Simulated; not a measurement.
Q: Species: Ac72+. Configuration: [Ne] 3s2 3p5. All-electron calculation, scalar-relativistic Kohn-Sham, BLYP, spin-polarised, spherical densities, point nucleus; open shells are filled with parallel spins first (spin-orbit coupling, left out, can overturn this in heavy ions). Program: a radial shooting solver on a logarithmic mesh with Libxc functionals. Some entries of the table are withheld. Estimate them.

orbital,occ.,eigenvalue (hartree),<1/r> (bohr^-1),<r> (bohr)
1s up,1,-4166.585,116.1,0.01431
1s down,1,-4166.412,116.1,0.01431
2s up,1,-949.2915,27.55,0.05966
2s down,1,-949.1745,27.55,0.05966
2p up,3,-833.4277,23.35,0.05501
2p down,3,-833.2611,23.35,0.05501
3s up,1,-375.4941,10.88,0.1459
3s down,1,-375.0449,10.88,0.1460
3p up,3,-342.0880,9.696,0.1467
3p down,2,-341.6408,9.694,0.1467
3d up,0,-317.7974,9.036,0.1306
3d down,0,-317.4236,9.039,0.1305
4s up,0,-197.8738,(1),0.2769
4s down,0,-197.6714,(2),0.2771
4p up,0,-184.5909,5.145,0.2839
4p down,0,-184.3992,5.141,0.2841
4f up,0,-168.5933,(3),0.2390
4f down,0,-168.2941,(4),0.2394

A: 
(1) 4s up <1/r> (bohr^-1): 5.624
(2) 4s down <1/r> (bohr^-1): 5.619
(3) 4f up <1/r> (bohr^-1): 4.740
(4) 4f down <1/r> (bohr^-1): 4.733

Time and hardware: the run behind this took 0.21 s of wall time on one thread (processor not recorded).
